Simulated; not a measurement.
C3H8ClFOSi can be A, `CCO[Si](C)(F)Cl`, or B, `CC(C)O[SiH](F)Cl`.

Program: an electronic-structure code. Geometries: PBE0-D4/def2-TZVP. ΔE: electronic, gas phase. CCSD(T)/CBS is the MP2 limit (def2-TZVPP, def2-QZVPP) plus CCSD(T) − MP2 in def2-TZVPP, frozen cores. Functionals use def2-TZVPP. B3LYP here is the variant with VWN-RPA as its local correlation; programs differ in this. Each species was taken in one conformer, which may not be the lowest.

Which isomer does CCSD(T)/CBS put lower? Give the gap. (An estimate is asked.)

The program gave: A, by 9.5 kcal/mol.

Give E(B) − E(A) in kcal/mol with CCSD(T)/def2-TZVPP, ωB97M-V, B3LYP-D4, PBE0-D4, B3LYP, PBE-D4, CCSD/def2-TZVPP. (Best estimate.)

Computed: CCSD(T)/def2-TZVPP 9.4, ωB97M-V 10.4, B3LYP-D4 10.3, PBE0-D4 10.5, B3LYP 10.3, PBE-D4 10.4, CCSD/def2-TZVPP 9.5. None reverses the order clearly.

Largest T1 diagnostic: 0.011.

Wall times of runs on species here: PBE0-D4/def2-TZVP relaxation (2 runs), 83 s to 2.4 min each. They ran on one NVIDIA H100 GPU, with 2 threads of AMD EPYC 7R13. Shared hosts and GPUs; development build.
